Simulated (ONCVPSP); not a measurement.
Cutoff test, polonium, ONCV

* Element: Po
* Generator: ONCVPSP 4.0.1
* Type: optimised norm-conserving Vanderbilt (ONCV)
* Functional: PBEsol
* Relativity: fully relativistic
* Frozen core: [Xe] 4f14
* Valence charge: 16
* Reference configuration: 5d10 6s2 6p4
* Partial waves: 6s: rc 1.65 bohr, ncon 3, nbas 7, qcut 3.3 1/bohr, 2 projectors, debl 1.9 Ha; 6p: rc 2.45 bohr, ncon 4, nbas 8, qcut 2.9 1/bohr, 1 projector; 5d: rc 1.85 bohr, ncon 5, nbas 10, qcut 7.1 1/bohr, 2 projectors, debl 2.7 Ha
* Local potential: polynomial inside 1.10 bohr (lpopt 2, dvloc0 3 Ha)
* Core correction: none

Open shells are filled in proportion to 2j + 1.

**Question.** For each optimised wave give the share of its norm inside rc, the residual kinetic energy above qcut (Ha) and the cutoffs (Ha) for errors of 10, 1, 0.1 and 0.01 mHa per electron.

**Answer.**

```
               wave  norm inside rc  residual KE  10 mHa  1 mHa  0.1 mHa     0.01 mHa
                 6s           0.288      8.9e-03     5.4   19.9     43.9         66.3
      s projector 2           0.166      4.5e-02    11.0   60.8     95.1  not reached
           6p j=3/2           0.375      2.4e-03     1.6    8.1     29.7         35.2
           6p j=1/2           0.530      2.2e-03     1.9    9.1     31.0         36.2
           5d j=5/2           0.918      2.3e-04    19.1   22.8     34.7        102.3
d projector 2 j=5/2           0.106      2.2e-04    18.1   22.5     27.6         77.3
           5d j=3/2           0.933      3.3e-04    19.6   23.3     47.2        105.5
d projector 2 j=3/2           0.113      3.3e-04    18.6   23.1     33.2        100.7
```

The occupied waves need 23 Ha and 47 Ha for 1 and 0.1 mHa. The cutoffs count occupied waves only; projector 2 of the s channel, the hardest unoccupied one, needs 61 Ha at the loose tolerance. Note: ghosts flagged at negative energy: p3/2 at -8.8 eV; GHOST(+) flagged for s at 5.4 eV, p1/2 at 7.5 eV. A true bound ghost makes a file unfit for plane-wave use. 2 of 4 tests not solved or not reliable.

Timing: the ONCVPSP run behind this took 8.2 s (wall time) on one thread (processor not recorded).
